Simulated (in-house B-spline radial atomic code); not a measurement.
Ionisation energies along the 47-electron series, configuration 1s2 2s2 2p6 3s2 3p6 3d10 4s2 4p6 4d10 4f5/2(1), as differences of self-consistent energies. Dirac energy differences include first-order Breit, QED and recoil terms. NIST's values go from ground level to ground level; the uncertainty of those that are theory runs from under 0.1 % in few-electron ions to several per cent in heavy many-electron ones. Computed with a radial B-spline atomic code at the basis-set limit: Dirac-Hartree-Fock, jj configuration that fills j = l - 1/2 first, finite nuclei.

```json
{"ion": "Sm15+", "configuration after": "[Kr] 4d10", "ionisation energy (eV)": "304.8", "IE/(q+1)² (eV)": "1.1908", "-ε less Coulomb ΔSCF (eV)": "1.5246", "Breit and QED recoil part (eV)": "0.083811", "tabulated value (eV)": "306.5", "tabulated kind": "semi-empirical", "computed minus tabulated (eV)": "-1.7"}
{"ion": "Eu16+", "configuration after": "[Kr] 4d10", "ionisation energy (eV)": "342.8", "IE/(q+1)² (eV)": "1.1861", "-ε less Coulomb ΔSCF (eV)": "1.5835", "Breit and QED recoil part (eV)": "0.084593", "tabulated value (eV)": "344.4", "tabulated kind": "semi-empirical", "computed minus tabulated (eV)": "-1.6"}
{"ion": "Gd17+", "configuration after": "[Kr] 4d10", "ionisation energy (eV)": "382.6", "IE/(q+1)² (eV)": "1.1808", "-ε less Coulomb ΔSCF (eV)": "1.6364", "Breit and QED recoil part (eV)": "0.084323", "tabulated value (eV)": "384.4", "tabulated kind": "tabulated theory", "computed minus tabulated (eV)": "-1.8"}
{"ion": "Tb18+", "configuration after": "[Kr] 4d10", "ionisation energy (eV)": "424.2", "IE/(q+1)² (eV)": "1.1751", "-ε less Coulomb ΔSCF (eV)": "1.6843", "Breit and QED recoil part (eV)": "0.082987", "tabulated value (eV)": "426.6", "tabulated kind": "tabulated theory", "computed minus tabulated (eV)": "-2.4"}
{"ion": "Dy19+", "configuration after": "[Kr] 4d10", "ionisation energy (eV)": "467.6", "IE/(q+1)² (eV)": "1.1691", "-ε less Coulomb ΔSCF (eV)": "1.7279", "Breit and QED recoil part (eV)": "0.080549", "tabulated value (eV)": "464.9", "tabulated kind": "tabulated theory", "computed minus tabulated (eV)": "2.7"}
{"ion": "Ho20+", "configuration after": "[Kr] 4d10", "ionisation energy (eV)": "512.9", "IE/(q+1)² (eV)": "1.1629", "-ε less Coulomb ΔSCF (eV)": "1.7678", "Breit and QED recoil part (eV)": "0.076989", "tabulated value (eV)": "510", "tabulated kind": "tabulated theory", "computed minus tabulated (eV)": "2.9"}
{"ion": "Er21+", "configuration after": "[Kr] 4d10", "ionisation energy (eV)": "?", "IE/(q+1)² (eV)": "?", "-ε less Coulomb ΔSCF (eV)": "?", "Breit and QED recoil part (eV)": "?", "tabulated value (eV)": "?", "tabulated kind": "tabulated theory", "computed minus tabulated (eV)": "?"}
{"ion": "Tm22+", "configuration after": "[Kr] 4d10", "ionisation energy (eV)": "608.7", "IE/(q+1)² (eV)": "1.1506", "-ε less Coulomb ΔSCF (eV)": "1.8382", "Breit and QED recoil part (eV)": "0.066379", "tabulated value (eV)": "603", "tabulated kind": "tabulated theory", "computed minus tabulated (eV)": "5.7"}
{"ion": "Yb23+", "configuration after": "[Kr] 4d10", "ionisation energy (eV)": "659.3", "IE/(q+1)² (eV)": "1.1445", "-ε less Coulomb ΔSCF (eV)": "1.8695", "Breit and QED recoil part (eV)": "0.05926", "tabulated value (eV)": "651", "tabulated kind": "tabulated theory", "computed minus tabulated (eV)": "8.3"}
{"ion": "Lu24+", "configuration after": "[Kr] 4d10", "ionisation energy (eV)": "711.6", "IE/(q+1)² (eV)": "1.1386", "-ε less Coulomb ΔSCF (eV)": "1.8985", "Breit and QED recoil part (eV)": "0.050882", "tabulated value (eV)": "713", "tabulated kind": "tabulated theory", "computed minus tabulated (eV)": "-1.4"}
{"ion": "Hf25+", "configuration after": "[Kr] 4d10", "ionisation energy (eV)": "765.7", "IE/(q+1)² (eV)": "1.1327", "-ε less Coulomb ΔSCF (eV)": "1.9256", "Breit and QED recoil part (eV)": "0.041216", "tabulated value (eV)": "772", "tabulated kind": "tabulated theory", "computed minus tabulated (eV)": "-6.3"}
{"ion": "Ta26+", "configuration after": "[Kr] 4d10", "ionisation energy (eV)": "821.6", "IE/(q+1)² (eV)": "1.127", "-ε less Coulomb ΔSCF (eV)": "1.9508", "Breit and QED recoil part (eV)": "0.030221", "tabulated value (eV)": "832", "tabulated kind": "tabulated theory", "computed minus tabulated (eV)": "-10.4"}
{"ion": "W27+", "configuration after": "[Kr] 4d10", "ionisation energy (eV)": "879.2", "IE/(q+1)² (eV)": "1.1214", "-ε less Coulomb ΔSCF (eV)": "1.9745", "Breit and QED recoil part (eV)": "0.017859", "tabulated value (eV)": "881.4", "tabulated kind": "semi-empirical", "computed minus tabulated (eV)": "-2.2"}
{"ion": "Re28+", "configuration after": "[Kr] 4d10", "ionisation energy (eV)": "?", "IE/(q+1)² (eV)": "?", "-ε less Coulomb ΔSCF (eV)": "?", "Breit and QED recoil part (eV)": "?", "tabulated value (eV)": "?", "tabulated kind": "tabulated theory", "computed minus tabulated (eV)": "?"}
{"ion": "Os29+", "configuration after": "[Kr] 4d10", "ionisation energy (eV)": "999.7", "IE/(q+1)² (eV)": "1.1108", "-ε less Coulomb ΔSCF (eV)": "2.0176", "Breit and QED recoil part (eV)": "-0.011116", "tabulated value (eV)": "1015", "tabulated kind": "tabulated theory", "computed minus tabulated (eV)": "-15.3"}
{"ion": "Ir30+", "configuration after": "[Kr] 4d10", "ionisation energy (eV)": "1062.6", "IE/(q+1)² (eV)": "1.1057", "-ε less Coulomb ΔSCF (eV)": "2.0372", "Breit and QED recoil part (eV)": "-0.027801", "tabulated value (eV)": "1080", "tabulated kind": "tabulated theory", "computed minus tabulated (eV)": "-17.4"}
{"ion": "Pt31+", "configuration after": "[Kr] 4d10", "ionisation energy (eV)": "?", "IE/(q+1)² (eV)": "?", "-ε less Coulomb ΔSCF (eV)": "?", "Breit and QED recoil part (eV)": "?", "tabulated value (eV)": "?", "tabulated kind": "tabulated theory", "computed minus tabulated (eV)": "?"}
{"ion": "Au32+", "configuration after": "[Kr] 4d10", "ionisation energy (eV)": "1193.6", "IE/(q+1)² (eV)": "1.096", "-ε less Coulomb ΔSCF (eV)": "2.0733", "Breit and QED recoil part (eV)": "-0.065779", "tabulated value (eV)": "1210", "tabulated kind": "tabulated theory", "computed minus tabulated (eV)": "-16.4"}
{"ion": "Hg33+", "configuration after": "[Kr] 4d10", "ionisation energy (eV)": "1261.7", "IE/(q+1)² (eV)": "1.0914", "-ε less Coulomb ΔSCF (eV)": "2.0899", "Breit and QED recoil part (eV)": "-0.087146", "tabulated value (eV)": "1280", "tabulated kind": "tabulated theory", "computed minus tabulated (eV)": "-18.3"}
{"ion": "Tl34+", "configuration after": "[Kr] 4d10", "ionisation energy (eV)": "1331.5", "IE/(q+1)² (eV)": "1.087", "-ε less Coulomb ΔSCF (eV)": "2.1057", "Breit and QED recoil part (eV)": "-0.11015", "tabulated value (eV)": "1350", "tabulated kind": "tabulated theory", "computed minus tabulated (eV)": "-18.5"}
{"ion": "Pb35+", "configuration after": "[Kr] 4d10", "ionisation energy (eV)": "1403.1", "IE/(q+1)² (eV)": "1.0827", "-ε less Coulomb ΔSCF (eV)": "2.1206", "Breit and QED recoil part (eV)": "-0.13484", "tabulated value (eV)": "1430", "tabulated kind": "tabulated theory", "computed minus tabulated (eV)": "-26.9"}
{"ion": "Bi36+", "configuration after": "[Kr] 4d10", "ionisation energy (eV)": "1476.4", "IE/(q+1)² (eV)": "1.0785", "-ε less Coulomb ΔSCF (eV)": "2.1349", "Breit and QED recoil part (eV)": "-0.16125", "tabulated value (eV)": "1500", "tabulated kind": "tabulated theory", "computed minus tabulated (eV)": "-23.6"}
{"ion": "Po37+", "configuration after": "[Kr] 4d10", "ionisation energy (eV)": "1551.5", "IE/(q+1)² (eV)": "1.0744", "-ε less Coulomb ΔSCF (eV)": "2.1484", "Breit and QED recoil part (eV)": "-0.18942", "tabulated value (eV)": "1570", "tabulated kind": "tabulated theory", "computed minus tabulated (eV)": "-18.5"}
```

**Question.** Fill in the row of Er21+.

**Answer.** ionisation energy (eV): 559.9; IE/(q+1)² (eV): 1.1568; -ε less Coulomb ΔSCF (eV): 1.8044; Breit and QED recoil part (eV): 0.072276; tabulated value (eV): 555; computed minus tabulated (eV): 4.9.

**Question.** Fill in the row of Re28+.

**Answer.** ionisation energy (eV): 938.6; IE/(q+1)² (eV): 1.116; -ε less Coulomb ΔSCF (eV): 1.9967; Breit and QED recoil part (eV): 0.0040947; tabulated value (eV): 953; computed minus tabulated (eV): -14.4.

**Question.** Fill in the row of Pt31+.

**Answer.** ionisation energy (eV): 1127.2; IE/(q+1)² (eV): 1.1008; -ε less Coulomb ΔSCF (eV): 2.0558; Breit and QED recoil part (eV): -0.046011; tabulated value (eV): 1140; computed minus tabulated (eV): -12.8.

**Question.** How far is this level of theory from the measured and semi-empirical values?

**Answer.** Over those 3 rows the differences run from -2.18 to -1.61 eV (mean absolute value 1.8 eV). The calculation leaves out correlation and, in open shells, the multiplet splittings that an average leaves out.

Cost: 46 timed runs behind this took 0.45 to 1.3 s of wall time each (median 0.69 s), on one thread (processor not recorded).
